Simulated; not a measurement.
`C[SiH2][AlH][CH2]O` at its PBE0-D4/def2-TZVP geometry, where that method's forces vanish. Charge 0, multiplicity 1.

```xyz
14

C     1.0444   -0.0317   -1.9239
Si    0.7206    1.4182   -0.7687
Al   -0.9004    0.9068    1.0047
C    -1.1002   -0.9539    1.6443
O    -0.2069   -1.8079    0.9326
H     1.8508    0.1955   -2.6245
H     1.3135   -0.9159   -1.3432
H     0.1484   -0.2730   -2.5002
H     0.3003    2.6145   -1.5606
H     2.0027    1.8123   -0.1024
H    -1.8089    1.9998    1.7301
H    -2.1483   -1.2740    1.5229
H    -0.9093   -0.9850    2.7299
H    -0.3067   -2.7057    1.2591
```

(1) What forces (eV/Å) does r2SCAN-D4/def2-TZVPP give on these atoms? (Estimate.)

Results:

(1) The program gave:
```
C1   0.013 -0.019 -0.013
Si2 -0.020  0.027  0.023
Al3 -0.018  0.038  0.019
C4  -0.193  0.262  0.134
O5   0.236 -0.168 -0.204
H6  -0.018 -0.018  0.006
H7  -0.001  0.016 -0.031
H8   0.026 -0.006  0.007
H9   0.018 -0.012  0.009
H10 -0.011  0.001 -0.011
H11  0.013 -0.025 -0.008
H12 -0.020 -0.022  0.020
H13 -0.014 -0.020  0.025
H14 -0.011 -0.054  0.024
```

Wall times of runs on this molecule (14 atoms): PBE0-D4/def2-TZVPP single point, 5.5 s; r2SCAN-D4/def2-TZVPP single point, 7 s; PBE0-D4/def2-TZVP relaxation, 2.2 min. They ran on 4 threads of Arm Neoverse V1. The hosts were shared, so the times are rough. The program was a development build.
